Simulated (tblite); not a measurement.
Parent: `[CH3:1][CH2:2][NH:3][SiH2:4][CH2:5][CH3:6]` with C1–C2–N3–Si4 84°, C2–N3–Si4–C5 180°, N3–Si4–C5–C6 -175°, C4H13NSi.

Structures optimised with GFN2-xTB, isolated species. One conformer each, not checked by frequencies here.

| coordinate of the parent | value |
| --- | --- |
| C1–C2 | 1.527 Å |
| C2–N3 | 1.442 Å |
| N3–Si4 | 1.717 Å |
| Si4–C5 | 1.896 Å |
| C5–C6 | 1.521 Å |
| C1–C2–N3 | 113.3° |
| C2–N3–Si4 | 122.3° |
| N3–Si4–C5 | 106.5° |
| Si4–C5–C6 | 111.5° |

Problem. How does the shared frame change in `[CH3:1][CH2:2][NH:3][SiH2:4][C@@H:5]([CH3:6])[O:7][SiH3:8]` with C1–C2–N3–Si4 148°, C2–N3–Si4–C5 180°, N3–Si4–C5–C6 -179°, Si4–C5–O7–Si8 177°, C4H15NOSi2? Atoms pair as C1 = C1, C2 = C2, N3 = N3, Si4 = Si4, C5 = C5, C6 = C6 (parent first).

Solution. 
```tsv
parent	relative	value in the relative	change
C1–C2	C1–C2	1.525 Å	-0.002
C2–N3	C2–N3	1.444 Å	+0.002
N3–Si4	N3–Si4	1.708 Å	-0.009
Si4–C5	Si4–C5	1.908 Å	+0.012
C5–C6	C5–C6	1.517 Å	-0.004
C1–C2–N3	C1–C2–N3	111.1°	-2.2
C2–N3–Si4	C2–N3–Si4	124.2°	+1.9
N3–Si4–C5	N3–Si4–C5	104.9°	-1.6
Si4–C5–C6	Si4–C5–C6	112.8°	+1.3
```

Of the parent's bonds, Si4–C5 changes most (+0.012 Å). Bonds of the relative outside the shared frame: C5–O7 1.418, O7–Si8 1.613 Å. Point group C1 → C1.

Problem. How does the shared frame change in `[CH3:1][CH2:2][NH:3][SiH2:4][C@@H:5]([CH3:6])[CH2:7][CH3:8]` with C1–C2–N3–Si4 -84°, C2–N3–Si4–C5 179°, N3–Si4–C5–C6 143°, Si4–C5–C7–C8 61°, C6H17NSi? Atoms pair as C1 = C1, C2 = C2, N3 = N3, Si4 = Si4, C5 = C5, C6 = C6 (parent first).

Solution. 
```
   parent   relative  value in the relative  change
    C1–C2      C1–C2                1.527 Å   0.000
    C2–N3      C2–N3                1.442 Å   0.000
   N3–Si4     N3–Si4                1.717 Å   0.000
   Si4–C5     Si4–C5                1.905 Å  +0.009
    C5–C6      C5–C6                1.525 Å  +0.004
 C1–C2–N3   C1–C2–N3                 113.2°    -0.1
C2–N3–Si4  C2–N3–Si4                 122.2°    -0.1
N3–Si4–C5  N3–Si4–C5                 106.8°    +0.3
Si4–C5–C6  Si4–C5–C6                 109.6°    -1.9
```

Of the parent's bonds, Si4–C5 changes most (+0.009 Å). Bonds of the relative outside the shared frame: C5–C7 1.530, C7–C8 1.523 Å. Point group C1 → C1.

Problem. How does the shared frame change in `[CH3:1][CH2:2][NH:3][SiH2:4][C@@H:5]([CH3:6])[C:7]([F:8])([F:9])[F:10]` with C1–C2–N3–Si4 -143°, C2–N3–Si4–C5 171°, N3–Si4–C5–C6 -56°, C5H12F3NSi? Atoms pair as C1 = C1, C2 = C2, N3 = N3, Si4 = Si4, C5 = C5, C6 = C6 (parent first).

Solution. 
```json
{"parent": "C1–C2", "relative": "C1–C2", "value in the relative": "1.524 Å", "change": "-0.003"}
{"parent": "C2–N3", "relative": "C2–N3", "value in the relative": "1.447 Å", "change": "+0.005"}
{"parent": "N3–Si4", "relative": "N3–Si4", "value in the relative": "1.705 Å", "change": "-0.012"}
{"parent": "Si4–C5", "relative": "Si4–C5", "value in the relative": "1.914 Å", "change": "+0.018"}
{"parent": "C5–C6", "relative": "C5–C6", "value in the relative": "1.525 Å", "change": "+0.004"}
{"parent": "C1–C2–N3", "relative": "C1–C2–N3", "value in the relative": "110.9°", "change": "-2.4"}
{"parent": "C2–N3–Si4", "relative": "C2–N3–Si4", "value in the relative": "124.0°", "change": "+1.7"}
{"parent": "N3–Si4–C5", "relative": "N3–Si4–C5", "value in the relative": "106.9°", "change": "+0.4"}
{"parent": "Si4–C5–C6", "relative": "Si4–C5–C6", "value in the relative": "113.5°", "change": "+2.0"}
```

Of the parent's bonds, Si4–C5 changes most (+0.018 Å). Bonds of the relative outside the shared frame: C5–C7 1.497, C7–F8 1.347, C7–F9 1.349, C7–F10 1.349 Å. Point group C1 → C1.

The numbers are calculated, not measured.

Timing: 4 timed runs behind this (GFN2-xTB geometry optimisation; inputs of 19 to 25 atoms) needed 0.72 to 3.9 s of wall time each, on one thread of Arm Neoverse N1 or Intel Xeon 6975P-C. The hosts were shared with other jobs, which can slow a run.
